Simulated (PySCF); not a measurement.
Identify the unknown among the candidates.

All candidates are C5H11NO.

| technique | computed result |
| --- | --- |
| Dipole | 3.87 D [PBE0/pcSseg-1] |
| NMR, other nuclei | isotropic shieldings of nuclei other than C and H, by class: 154 (1 N), -74 (1 O) ppm [GIAO PBE0/pcSseg-1] |
| 1H NMR | chemical shifts (computed TMS as zero) by class: 3.17 (3 H), 2.97 (3 H), 2.07 (2 H), 1.19 (3 H) ppm [GIAO PBE0/pcSseg-1] |
| Rotational structure | rotational constants A, B, C: 4.682, 1.872, 1.383 GHz [GFN2-xTB] |
| 13C NMR | chemical shifts (computed TMS as zero) by class: 174.4 (1 C), 37.0 (1 C), 35.6 (1 C), 29.4 (1 C), 11.1 (1 C) ppm [GIAO PBE0/pcSseg-1] |

Gas-phase values; electronic properties from PySCF, density fitting. Levels stand in brackets. One conformer (not necessarily the lowest) at the GFN2-xTB geometry, without solvent, vibrations or thermal averaging. NMR classes are plain means over equivalent atoms (diastereotopic ones count apart unless rotation or inversion swaps them), as if these changed places fast.

Question: Which candidate is it?
A. `CCC(=O)N(C)C`
B. `CCCNC(C)=O`
C. `CC(C)(C)NC=O`
D. `CN1CCOCC1`

Answer: A. It is `CCC(=O)N(C)C`. Numbering: `[CH3:1][CH2:2][C:3](=[O:4])[N:5]([CH3:6])[CH3:7]`. Its formula, C5H11NO, gives 1 degree of unsaturation: 0 rings and 1 π bond in the structure found. 5 carbons fall into 5 classes; from least to most shielded: amide carbonyl carbon [C3] (174.4 ppm), N-methyl carbon [C6] (37.0 ppm), N-methyl carbon [C7] (35.6 ppm), sp3 carbon next to a carbonyl [C2] (29.4 ppm), methyl carbon [C1] (11.1 ppm). Hydrogen classes from least to most shielded: 3 H on an N-methyl carbon, C7 (3.17 ppm, a mean of values up to 2.6 ppm apart in this geometry), 3 H on an N-methyl carbon, C6 (2.97 ppm), 2 H on an sp3 carbon next to a carbonyl, C2 (2.07 ppm), 3 H on a methyl carbon, C1 (1.19 ppm, a mean of values up to 0.5 ppm apart in this geometry). The other shieldings belong to: 154 ppm, amide nitrogen [N5]; -74 ppm, amide oxygen [O4]. By its constants the optimised geometry is an asymmetric top.

The others, at the same levels:
- `CCCNC(C)=O` fails: its computed 13C shifts are 169.2 (1 C), 41.8 (1 C), 28.7 (1 C), 24.2 (1 C), 12.8 (1 C) ppm, 1H shifts are 4.09 (1 H), 3.57 (2 H), 1.90 (3 H), 1.32 (2 H), 0.99 (3 H) ppm and smallest rotational constant is 1.453 GHz (against 1.383 GHz).
- `CC(C)(C)NC=O` fails: it has 3 carbon classes against 5; its computed 13C shifts are 161.4 (1 C), 52.0 (1 C), 29.4 (3 C) ppm, 1H shifts are 8.23 (1 H), 4.49 (1 H), 1.45 (9 H) ppm and rotational constant A is 4.146 GHz (against 4.682 GHz).
- `CN1CCOCC1` fails: it has 3 carbon classes against 5; its computed 13C shifts are 71.1 (2 C), 58.7 (2 C), 48.8 (1 C) ppm, 1H shifts are 3.80 (4 H), 2.25 (3 H), 2.12 (4 H) ppm and rotational constant A is 4.895 GHz (against 4.682 GHz).

Each candidate is one conformer, not necessarily the lowest. The conformers computed, where there is a choice (atom-mapped SMILES and torsion angles):
- `[CH3:1][CH2:2][C:3](=[O:4])[N:5]([CH3:6])[CH3:7]`: C1–C2–C3–O4 -2°, C2–C3–N5–C6 0°
- `[CH3:1][CH2:2][CH2:3][NH:4][C:5]([CH3:6])=[O:7]`: C1–C2–C3–N4 64°, C2–C3–N4–C5 -115°, C3–N4–C5–C6 177°
- `[CH3:1][C:2]([CH3:3])([CH3:4])[NH:5][CH:6]=[O:7]`: C1–C2–N5–C6 60°, C2–N5–C6–O7 0°

The conformers of `CN1CCOCC1` aren't listed.

Run times: 5 timed runs behind this (inputs of 18 atoms) took 21 s to 1.7 min of wall time each (median 36 s), on one thread of Arm Neoverse N1 (where recorded). Some hosts were shared with other jobs.
